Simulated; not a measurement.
Results of a calculation; reference values are marked as such.
Species: Fm V. Configuration: [Xe] 4f14 5d10 5f10 6p6 7s2 (not the ground configuration).

Code: a radial shooting solver on a logarithmic mesh with Libxc functionals. Model: scalar-relativistic Kohn-Sham, RPBE, spin-polarised, spherical densities, point nucleus; open shells are filled with parallel spins first (spin-orbit coupling, left out, can overturn this in heavy ions).

Energy parts (hartree):
total: -34725.9097
kinetic: 42682.3626
electron-nucleus: -89404.0040
Hartree: 12545.1025
exchange-correlation: -549.3709

Orbitals (lengths in bohr, moments of r in powers of bohr; r(90%) holds 90 % of the orbital's charge):
| orbital | occ. | eigenvalue (hartree) | r(90%) |
|---|---|---|---|
| 1s up | 1 | -5257.436 | 0.0224 |
| 1s down | 1 | -5257.436 | 0.0224 |
| 2s up | 1 | -1017.724 | 0.0788 |
| 2s down | 1 | -1017.723 | 0.0788 |
| 2p up | 3 | -816.0822 | 0.0789 |
| 2p down | 3 | -816.0814 | 0.0789 |
| 3s up | 1 | -265.2948 | 0.191 |
| 3s down | 1 | -265.2709 | 0.191 |
| 3p up | 3 | -210.4570 | 0.204 |
| 3p down | 3 | -210.4313 | 0.204 |
| 3d up | 5 | -169.4095 | 0.193 |
| 3d down | 5 | -169.3893 | 0.193 |
| 4s up | 1 | -72.43492 | 0.399 |
| 4s down | 1 | -72.42006 | 0.399 |
| 4p up | 3 | -54.61310 | 0.439 |
| 4p down | 3 | -54.60117 | 0.439 |
| 4d up | 5 | -38.97258 | 0.464 |
| 4d down | 5 | -38.95903 | 0.464 |
| 4f up | 7 | -23.15991 | 0.467 |
| 4f down | 7 | -23.13745 | 0.467 |
| 5s up | 1 | -18.42460 | 0.797 |
| 5s down | 1 | -18.35468 | 0.796 |
| 5p up | 3 | -12.72371 | 0.911 |
| 5p down | 3 | -12.63442 | 0.910 |
| 5d up | 5 | -7.35672 | 1.07 |
| 5d down | 5 | -7.25378 | 1.07 |
| 5f up | 7 | -2.39780 | 1.51 |
| 5f down | 3 | -2.29558 | 1.54 |
| 6s up | 0 | -4.33188 | 1.69 |
| 6s down | 0 | -4.24303 | 1.70 |
| 6p up | 3 | -2.85749 | 2.06 |
| 6p down | 3 | -2.79572 | 2.08 |
| 6d up | 0 | -1.54329 | 2.82 |
| 6d down | 0 | -1.51501 | 2.86 |
| 6f up | 0 | -0.68235 | 5.00 |
| 6f down | 0 | -0.67777 | 5.05 |
| 7s up | 1 | -1.41745 | 3.60 |
| 7s down | 1 | -1.40478 | 3.63 |
| 7p up | 0 | -1.04791 | 4.43 |
| 7p down | 0 | -1.03907 | 4.46 |

The highest occupied level is 7s down at -38.226 eV. The configuration is held as typed, so some empty levels lie below it. Spin moment in Bohr magnetons: 4.

Run time: the calculation behind this took 0.6 s (wall time) on one thread (processor not recorded).
